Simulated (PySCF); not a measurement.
# Computed vibrations of [Ce(OCH3)2]2+

[Ce(OCH3)2]2+ (singlet). PySCF 2.14.0, RKS PBE0, Ce lcecp-2-SVP with ECP46, O def2-SVP, C def2-SVP, H def2-SVP; non-relativistic Hamiltonian with scalar-relativistic core potentials where named; density fitting; no spin-orbit coupling. Central differences of gradients.

```xyz
11

Ce    0.0000    0.0000   -0.5315
O     1.5079    0.0000    0.6661
C     2.5065    0.0000    1.7162
H     3.4946    0.0000    1.2378
H     2.3587    0.9038    2.3227
H     2.3587   -0.9038    2.3227
O    -1.5079    0.0000    0.6661
C    -2.5065    0.0000    1.7162
H    -3.4946    0.0000    1.2378
H    -2.3587   -0.9038    2.3227
H    -2.3587    0.9038    2.3227
```

Run from Python with OMP_NUM_THREADS=2. Where DIIS fails, smearing, a level shift and second-order steps follow.
It took 2.3 min on 2 threads of Arm Neoverse V2, with other jobs on the host.

Problem. What are the harmonic wavenumbers and infrared intensities?

Solution. Modes are labelled in C2v; negative numbers are unstable modes, those under 60 cm⁻¹ near the noise; a finer grid moves soft modes by up to 10 cm⁻¹.
```tsv
cm⁻¹	km/mol	symmetry
-52	–	a2
-49	–	b2
84	1.7	a1
179	28.4	b1
215	0.0	a2
254	70.6	b2
291	26.5	a1
541	30.3	b1
542	0.0	a1
1025	484.7	b1
1072	152.3	a1
1134	0.0	a2
1135	4.1	b2
1136	14.9	b1
1137	1.1	a1
1432	8.4	b1
1434	41.6	a1
1439	0.0	a2
1440	64.1	b2
1442	5.7	b1
1445	2.1	a1
3079	13.7	b1
3080	7.0	a1
3214	0.0	a2
3214	11.7	b2
3222	3.8	b1
3222	8.4	a1
```

Problem. Is this a minimum?

Solution. Probably not: 2 unstable, though so soft as to be near the noise; the lowest moves the atoms so:
```
Ce   0.00  0.00  0.00
O    0.00 -0.01  0.00
C    0.00 -0.01  0.00
H    0.00  0.39  0.00
H   -0.25 -0.22  0.25
H    0.25 -0.22 -0.25
O    0.00  0.01  0.00
C    0.00  0.01  0.00
H    0.00 -0.39  0.00
H    0.25  0.22  0.25
H   -0.25  0.22 -0.25
```
